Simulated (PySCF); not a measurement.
In(H)(F)2(HOMe) (CH₅F₂InO), SMILES CO.[F][InH][F] (of its parts, which are bonded in the computed structure), neutral, multiplicity 1.

Coordinates come from a r2SCAN-D4/def2-SVP optimisation. The structure was generated by enumeration; whether it is a known compound was not checked. The def2 effective core potentials stand for the cores of In; spin–orbit coupling is left out.

Two levels are set side by side: TDDFT-PBE/def2-SVPD (PySCF) and TDDFT-ωB97X/def2-SVPD (PySCF). Vertical, same geometry. The lowest singlet is HOMO→LUMO 98 % with PBE and HOMO−1→LUMO 46 %, HOMO−2→LUMO 17 %, HOMO→LUMO 12 % with the other functional; states are paired by order. Differences are taken from unrounded values.

| quantity | TDDFT-ωB97X |
|---|---|
| lowest singlet excitation (eV) | 7.74 |
| lowest triplet excitation (TDA) (eV) | 6.62 |

### Question
What does TDDFT-PBE give, and how far is it from TDDFT-ωB97X? (An estimate is asked for; the answer gives what the named calculation found.)

### Answer

```json
[
 {"quantity": "lowest singlet excitation (eV)", "TDDFT-PBE": "5.78", "TDDFT-PBE minus TDDFT-ωB97X": "-1.96"},
 {"quantity": "lowest triplet excitation (TDA) (eV)", "TDDFT-PBE": "5.51", "TDDFT-PBE minus TDDFT-ωB97X": "-1.11"}
]
```

A lower first singlet is the usual sign of a functional without exact exchange. Differences between two approximate levels are no errors against the true value.

Rough cost on one machine, each run with all the roots and properties that it gave: TDDFT-ωB97X against TDDFT-PBE about 8 times.
